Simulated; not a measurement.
Results of a calculation; reference values are marked as such.
Os, 76 electrons, occupied as [Xe] 4f14 5d6 6s2. Level of theory: scalar-relativistic Kohn-Sham, PBE, spin-unpolarised, spherical densities, finite nucleus; Fermi nuclear charge, rms radius 5.4126 fm (a radial shooting solver on a logarithmic mesh with Libxc functionals).

Unscreened Slater integrals over Kohn-Sham orbitals (eV). Empty in this configuration: 6p.

F0(6s,6s): 8.2521
F0(6s,5d): 9.7348
G2(6s,5d): 2.6217
F0(6s,5p): 10.408
G1(6s,5p): 0.70597
F0(6s,4f): 10.928
G3(6s,4f): 0.27211
F0(6s,6p): 6.2654
G1(6s,6p): 3.3563
F0(5d,5d): 13.687
F2(5d,5d): 6.8814
F4(5d,5d): 4.4785
F0(5d,5p): 16.235
F2(5d,5p): 7.6444
G1(5d,5p): 8.9571
G3(5d,5p): 5.5001
F0(5d,4f): 18.136
F2(5d,4f): 3.9473
F4(5d,4f): 1.8092
G1(5d,4f): 1.3653
G3(5d,4f): 1.2319
G5(5d,4f): 0.97112
F0(5d,6p): 6.7680
F2(5d,6p): 1.8980
G1(5d,6p): 1.0535
G3(5d,6p): 0.75632
F0(5p,5p): 20.949
F2(5p,5p): 11.278
F0(5p,4f): 25.758
F2(5p,4f): 8.0921
G2(5p,4f): 3.3302
G4(5p,4f): 2.7444
F0(5p,6p): 6.9841
F2(5p,6p): 1.1313
G0(5p,6p): 0.17429
G2(5p,6p): 0.22943
F0(4f,4f): 44.931
F2(4f,4f): 21.984
F4(4f,4f): 13.927
F6(4f,4f): 10.058
F0(4f,6p): 7.1646
F2(4f,6p): 0.47458
G2(4f,6p): 0.10296
G4(4f,6p): 0.093674
F0(6p,6p): 5.2745
F2(6p,6p): 2.6933

Derived for the open shells (J is the average intra-shell exchange parameter used in DFT+U). 5d: Racah B = F2/49 - 5 F4/441 = 0.08966 eV, C = 35 F4/441 = 0.3554 eV, C/B = 3.96, F4/F2 = 0.651, J = (F2 + F4)/14 = 0.8114 eV.

The run behind this took 0.22 s (wall time) on one thread (processor not recorded).
